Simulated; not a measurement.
Results of a calculation; reference values are marked as such.
Zr V, 36 electrons, occupied as [Kr].

Level of theory: scalar-relativistic Kohn-Sham, r2SCAN, spin-polarised, spherical densities, finite nucleus; meta-GGA in the generalised Kohn-Sham scheme; Fermi nuclear charge, rms radius 4.2694 fm (a radial shooting solver on a logarithmic mesh with Libxc functionals).

Energy parts (hartree):
total: -3596.25774
kinetic: 3697.99225
electron-nucleus: -8602.42755
Hartree: 1421.37407
exchange-correlation: -113.19651

Orbitals (lengths in bohr, moments of r in powers of bohr; <r^-3> diverges for s and p1/2):
[
 {"orbital": "1s", "occ.": "2", "eigenvalue (hartree)": "-658.1414", "<r^-3>": "-"},
 {"orbital": "2s", "occ.": "2", "eigenvalue (hartree)": "-92.98317", "<r^-3>": "-"},
 {"orbital": "2p", "occ.": "6", "eigenvalue (hartree)": "-83.00084", "<r^-3>": "2154"},
 {"orbital": "3s", "occ.": "2", "eigenvalue (hartree)": "-16.74161", "<r^-3>": "-"},
 {"orbital": "3p", "occ.": "6", "eigenvalue (hartree)": "-13.45490", "<r^-3>": "347.3"},
 {"orbital": "3d", "occ.": "10", "eigenvalue (hartree)": "-8.08084", "<r^-3>": "45.02"},
 {"orbital": "4s", "occ.": "2", "eigenvalue (hartree)": "-3.56699", "<r^-3>": "-"},
 {"orbital": "4p", "occ.": "6", "eigenvalue (hartree)": "-2.70274", "<r^-3>": "48.39"},
 {"orbital": "4d", "occ.": "0", "eigenvalue (hartree)": "-1.45273", "<r^-3>": "4.253"},
 {"orbital": "5s", "occ.": "0", "eigenvalue (hartree)": "-1.13428", "<r^-3>": "-"}
]

The highest occupied level is 4p at -73.545 eV. The electron density at the nucleus is 7.605e+04 e/bohr^3 (large components only). Summed over all electrons, <r^2> = 19.63 bohr^2, which gives a Langevin (diamagnetic) susceptibility term of -15.5 x 10^-6 cm^3/mol. The density falls to 0.001 e/bohr^3 at r = 2.88 bohr.

Run on one thread of a shared host, so times are rough (Arm Neoverse V2): 0.16 s of CPU time, 0.16 s wall, 12 iterations on 2189 mesh points.
